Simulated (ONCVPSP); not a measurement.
**Transferability test, ONCV potential for thorium (Th)**

ONCVPSP 4.0.1 input, shortened (lines: element, Z, core and valence counts, functional; n l f; lmax; l rc ep ncon nbas qcut; lloc lpopt rc5 dvloc0; l nproj debl; icmod fcfact rcfact), PBE, scalar-relativistic:

```
  Th 90.00   13    4        4      upf
    1    0    2.00
    2    0    2.00
    2    1    6.00
    3    0    2.00
    3    1    6.00
    3    2   10.00
    4    0    2.00
    4    1    6.00
    4    2   10.00
    4    3   14.00
    5    0    2.00
    5    1    6.00
    5    2   10.00
    6    0    2.00
    6    1    6.00
    6    2    2.00
    7    0    2.00
    3
    0    2.30    0.00    3    7    4.40
    1    3.00    0.00    5   10    4.60
    2    4.00    0.00    4    8    4.00
    3    3.70    0.20    3    8    3.10
    4    5    1.90    2.00
    0    2    2.10
    1    2    2.40
    2    2    0.90
    3    1    0.30
    3    5.25    1.55
```

In the f channel the program set the typed energies aside and used -0.140 Ha.

Energies are relative to the spin-unpolarised reference configuration 6s2 6p6 6d2 7s2; without spin polarisation the order of configurations can differ from experiment.

```json
{"valence configuration": "6s2 6p6 6d2 7s1", "charge": "+1", "ΔE all-electron (eV)": "6.886", "error AE − PS (meV)": "-6.3"}
{"valence configuration": "6s2 6p6 6d2 7s0", "charge": "+2", "ΔE all-electron (eV)": "19.070", "error AE − PS (meV)": "-32"}
{"valence configuration": "6s2 6p6 6d1 7s0", "charge": "+3", "ΔE all-electron (eV)": "37.888", "error AE − PS (meV)": "-53"}
{"valence configuration": "5f1 6s2 6p6 6d1 7s1", "charge": "+1", "ΔE all-electron (eV)": "6.634", "error AE − PS (meV)": "+816"}
```

These tests converged, but a pseudo level misses the all-electron one widely, so the file describes the atom poorly there or has found another state: 5f1 6s2 6p6 6d1 7s1: 5f by 1.9 eV.

Note: no bound ghost flagged; GHOST(+) flagged for s at 82.6 eV.

The ONCVPSP run behind this took 7.4 s of wall time on one thread (processor not recorded).
